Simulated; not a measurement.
Isolated molecules relaxed with PBE0-D4/def2-TZVP; ΔE leaves out vibrations. CBS: MP2 limit from def2 TZ/QZ plus the TZ coupled-cluster correction, frozen cores. This one scheme is used for every species. DFT in def2-TZVPP. Each species was taken in one conformer, which may not be the lowest.

Consider the ligand exchange at the Si–N bond: `OBN[SiH2]O` + `OCF` → `O[SiH2]OCF` + `NBO`.

| level | ΔE (kJ/mol) |
| --- | --- |
| r2SCAN | -49.7 |
| MP2/def2-TZVPP | -49.1 |
| CCSD/def2-TZVPP | -49.7 |
| MP2/def2-QZVPP | -49.2 |

**Question.** What does CCSD(T)/CBS give? (An estimate is asked.)

**Answer.** The program gave: -48.0 kJ/mol. The listed levels differ from it by -1.7, -1.1, -1.7, -1.2 kJ/mol.

Largest T1 diagnostic among the species: 0.012.

In def2-TZVPP, CCSD(T) changes the Hartree–Fock value by +9.7 kJ/mol (the triples alone add +1.6 kJ/mol) and MP2 changes it by +8.7 kJ/mol.

CCSD(T)/CBS has its own doubt, a few kJ/mol and more with outer-core shells, so smaller differences from it don't rank the levels.

Wall-clock times of runs on species here: PBE0-D4/def2-TZVP vibrational analysis (3 runs), 24 s to 1.7 min each. They ran on 2 to 4 threads of virtual AMD Turin (where recorded). Some shared hosts; development build.
